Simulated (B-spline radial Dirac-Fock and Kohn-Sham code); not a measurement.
# Core-level shifts of californium with charge state

Calculated with an atomic code on a B-spline grid, using relaxed Dirac-Fock hole states (ΔSCF) with Breit and QED corrections and a finite nucleus. Each ion is free and in its tabulated ground configuration. Correlation energy is missing from these numbers.

Reference: Cf⁸⁸⁺, [He] 2s2 2p6, with K 144748.1 eV. Shifts from it, in eV (a dash: the subshell is empty, belongs to an open shell averaged over j, or its hole state is left out as unreliable):

```csv
ion,configuration,K
Cf⁸⁹⁺,[He] 2s2 2p5,+718.5
Cf⁹⁰⁺,[He] 2s2 2p4,+1443.3
Cf⁹¹⁺,[He] 2s2 2p3,+2174.5
Cf⁹²⁺,[He] 2s2 2p2,?
Cf⁹³⁺,[He] 2s2 2p1,+3656.1
Cf⁹⁴⁺,[He] 2s2,+4406.6
Cf⁹⁵⁺,[He] 2s1,–
Cf⁹⁶⁺,1s2,+5834.9
Cf⁹⁷⁺,1s1,+8374.4
```

Task: Give the missing shifts for Cf⁹²⁺.

Result: K +2912.1 (eV).
